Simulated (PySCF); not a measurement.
Spin states and ions at one geometry of [Ra(H2CO)]2+

PySCF 2.14.0, RKS BP86, Ra CRENBL with ECP78, O def2-SVP, C def2-SVP, H def2-SVP; non-relativistic Hamiltonian with scalar-relativistic core potentials where named; density fitting; no spin-orbit coupling; singlets restricted, open shells unrestricted. The geometry is relaxed for charge +2, singlet, vacuum:

```xyz
5

Ra    0.0000    0.0000   -0.2316
O     0.0000    0.0000    2.3735
C     0.0000    0.0000    3.6123
H     0.9605    0.0000    4.1853
H    -0.9605    0.0000    4.1853
```

Energies count from the relaxed state; an electron taken off or put on is at rest in vacuum. Charges and spins are Mulliken's.

```tsv
state	energy (eV)	spin squared	charge on Ra1 (e)	spin on Ra1 (e)	dipole about the centre of mass (D)
charge +2, singlet, vacuum	0.00	0.00	1.81	0.00	2.86
charge +3, doublet, vacuum	19.90	0.75	1.94	0.00	15.72
```

Problem. What does the state charge +2, triplet, vacuum give?

Solution. energy (eV) 3.60, spin squared 2.00, charge on Ra1 (e) 1.78, spin on Ra1 (e) 0.07, dipole about the centre of mass (D) 2.73.

With an electron taken off (doublet) the charges change, summed by element, by Ra +0.14 e, O +0.35 e, C +0.15 e, H +0.36 e. The vertical ionisation energy is 19.90 eV, against −ε(HOMO) = 15.58 eV of the relaxed state. The level lies 4.3 eV too high, as is usual for semilocal functionals and global hybrids, which keep a self-interaction error.

Open shells may have lower solutions than those found.

Timing: 4 timed runs behind this (inputs of 5 atoms) took 1.5 to 11 s of wall time each, on 2 threads of Intel Xeon Platinum 8488C (Sapphire Rapids). The hosts were shared with other jobs.
